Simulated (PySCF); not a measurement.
CH₂NO, charge -1, singlet, geometry from GFN2-xTB (a state made from the parent by changing its charge); PySCF with DF-HF/6-311++G**.

PySCF was given this input:
```python
from pyscf import gto, scf
import numpy

mol = gto.M(
    atom='''
N     0.894618   -0.770007   -0.053852
C    -0.274141   -0.220657    0.049682
O    -0.643587    0.970864    0.008445
H     1.606458   -0.039875   -0.194280
H    -1.075245   -1.013047    0.205591
''',
    basis='6-311++g**',
    charge=-1,
    spin=0,
    verbose=4,
)
print('smallest overlap eigenvalue', numpy.linalg.eigvalsh(mol.intor('int1e_ovlp'))[0])

mf = scf.RHF(mol)
mf = mf.density_fit(auxbasis='def2-universal-jkfit')
mf = scf.addons.remove_linear_dep_(mf, threshold=1e-8, lindep=1e-8)
mf.kernel()
mf.analyze()
```

### Question
What does PySCF print? Leave out banner, timings and long lists.

### Answer

```
PySCF version 2.14.0

[INPUT] verbose = 4
[INPUT] num. atoms = 5
[INPUT] num. electrons = 24
[INPUT] charge = -1
[INPUT] spin (= nelec alpha-beta = 2S) = 0
[INPUT] symmetry False subgroup None
[INPUT] Mole.unit = angstrom
[INPUT] Symbol           X                Y                Z      unit          X                Y                Z       unit  Magmom
[INPUT]  1 N      0.894618000000  -0.770007000000  -0.053852000000 AA    1.690583006106  -1.455102343998  -0.101765531260 Bohr   0.0
[INPUT]  2 C     -0.274141000000  -0.220657000000   0.049682000000 AA   -0.518051409514  -0.416981297468   0.093885373321 Bohr   0.0
[INPUT]  3 O     -0.643587000000   0.970864000000   0.008445000000 AA   -1.216203167330   1.834667064200   0.015958737122 Bohr   0.0
[INPUT]  4 H      1.606458000000  -0.039875000000  -0.194280000000 AA    3.035765650617  -0.075352829217  -0.367135991481 Bohr   0.0
[INPUT]  5 H     -1.075245000000  -1.013047000000   0.205591000000 AA   -2.031918566808  -1.914381381312   0.388510683675 Bohr   0.0

nuclear repulsion = 64.1336816274904
number of shells = 40
number of NR pGTOs = 123
number of NR cGTOs = 80
basis = 6-311++g**
ecp = {}
input.py:21: DeprecationWarning: remove_linear_dep_ is deprecated and will be removed in a future release. Linear dependency handling is now built into the SCF procedure by default. Linear dependency removal can be controlled using the following settings:
  pyscf.scf.hf.remove_overlap_zero_eigenvalue = True
  pyscf.scf.hf.overlap_zero_eigenvalue_threshold = 1e-6

  mf = scf.addons.remove_linear_dep_(mf, threshold=1e-8, lindep=1e-8)
smallest overlap eigenvalue 0.001089618550454041

******** <class 'pyscf.df.df_jk.DFRHF'> ********
method = DFRHF
initial guess = minao
damping factor = 0
level_shift factor = 0
DIIS = <class 'pyscf.scf.diis.CDIIS'>
diis_start_cycle = 1
diis_space = 8
diis_damp = 0
SCF conv_tol = 1e-09
SCF conv_tol_grad = None
SCF max_cycles = 50
direct_scf = False
Set gradient conv threshold to 3.16228e-05
Initial guess from minao.
******** <class 'pyscf.df.df.DF'> ********
auxbasis = def2-universal-jkfit
init E= -168.645407089992
  HOMO = -0.310663729396222  LUMO = 0.0515926838004156  gap/eV = 9.85750
cycle= 1 E= -168.281031150652  delta_E= 0.364  |g|= 0.712  |ddm|=  1.8
  HOMO = -0.0582344408826592  LUMO = 0.179269661104207  gap/eV = 6.46282
cycle= 2 E= -168.340308836741  delta_E= -0.0593  |g|= 0.531  |ddm|= 0.98
  HOMO = -0.130916999553094  LUMO = 0.183005188141881  gap/eV = 8.54226
cycle= 3 E= -168.387634382457  delta_E= -0.0473  |g|= 0.0563  |ddm|= 0.448
  HOMO = -0.139302787352612  LUMO = 0.182781184079309  gap/eV = 8.76435
cycle= 4 E= -168.388462511944  delta_E= -0.000828  |g|= 0.0292  |ddm|= 0.0825
  HOMO = -0.13661512581389  LUMO = 0.182708968916629  gap/eV = 8.68925
cycle= 5 E= -168.388684235597  delta_E= -0.000222  |g|= 0.0053  |ddm|= 0.0367
  HOMO = -0.136673159081379  LUMO = 0.18270724347774  gap/eV = 8.69078
cycle= 6 E= -168.388699527009  delta_E= -1.53e-05  |g|= 0.00134  |ddm|= 0.0148
  HOMO = -0.136427926698264  LUMO = 0.182651015458735  gap/eV = 8.68258
cycle= 7 E= -168.388701255197  delta_E= -1.73e-06  |g|= 0.000426  |ddm|= 0.00577
  HOMO = -0.136387360214815  LUMO = 0.182651978415274  gap/eV = 8.68150
cycle= 8 E= -168.38870144108  delta_E= -1.86e-07  |g|= 0.000142  |ddm|= 0.00182
  HOMO = -0.13638076607597  LUMO = 0.182648131098766  gap/eV = 8.68122
cycle= 9 E= -168.388701460705  delta_E= -1.96e-08  |g|= 4.09e-05  |ddm|= 0.000593
  HOMO = -0.13637371028857  LUMO = 0.182648405601848  gap/eV = 8.68103
cycle= 10 E= -168.388701462188  delta_E= -1.48e-09  |g|= 1.56e-05  |ddm|= 0.000136
  HOMO = -0.136376762581616  LUMO = 0.182648229380398  gap/eV = 8.68111
cycle= 11 E= -168.388701462346  delta_E= -1.58e-10  |g|= 4.7e-06  |ddm|= 3.83e-05
  HOMO = -0.136376047173055  LUMO = 0.182648235199075  gap/eV = 8.68109
Extra cycle  E= -168.388701462358  delta_E= -1.18e-11  |g|= 2.27e-06  |ddm|= 1.08e-05
converged SCF energy = -168.388701462358
**** SCF Summaries ****
Total Energy =                        -168.388701462358057
Nuclear Repulsion Energy =              64.133681627490432
One-electron Energy =                 -363.201383483006680
Two-electron Energy =                  130.679000393158191
Two-electron Coulomb Energy =          151.616374979100442
DFT Exchange-Correlation Energy =      -20.937374585942251
HOMO-LUMO gap [eV] =                     8.681092897381507
**** MO energy ****
MO #1   energy= -20.2793807236767  occ= 2
MO #2   energy= -15.292203262097   occ= 2
MO #3   energy= -11.0981169824271  occ= 2
MO #4   energy= -1.12257800194764  occ= 2
MO #5   energy= -0.925287188887154 occ= 2
MO #6   energy= -0.561118951471673 occ= 2
MO #7   energy= -0.404805938930129 occ= 2
MO #8   energy= -0.394589393279842 occ= 2
MO #9   energy= -0.317088731773321 occ= 2
MO #10  energy= -0.209503854837443 occ= 2
MO #11  energy= -0.180635315984116 occ= 2
MO #12  energy= -0.136376047173055 occ= 2
MO #13  energy= 0.182648235199075  occ= 0
MO #14  energy= 0.192153022436469  occ= 0
MO #15  energy= 0.253505605153537  occ= 0
MO #16  energy= 0.260316901339635  occ= 0
MO #17  energy= 0.277862239400094  occ= 0
MO #18  energy= 0.320304599699647  occ= 0
MO #19  energy= 0.38411195875074   occ= 0
MO #20  energy= 0.392885931353181  occ= 0
 ** Mulliken pop on meta-lowdin orthogonal AOs  **
 ** Mulliken pop  **
 ** Mulliken atomic charges  **
charge of    0N =     -0.74484
charge of    1C =      0.37747
charge of    2O =     -0.77104
charge of    3H =      0.15049
charge of    4H =     -0.01208

WARN: System has nonzero charge -1; the dipole moment is origin-dependent.
Location of origin: [0. 0. 0.]

Dipole moment(X, Y, Z, Debye): -0.21850, -0.10025,  0.03410
```
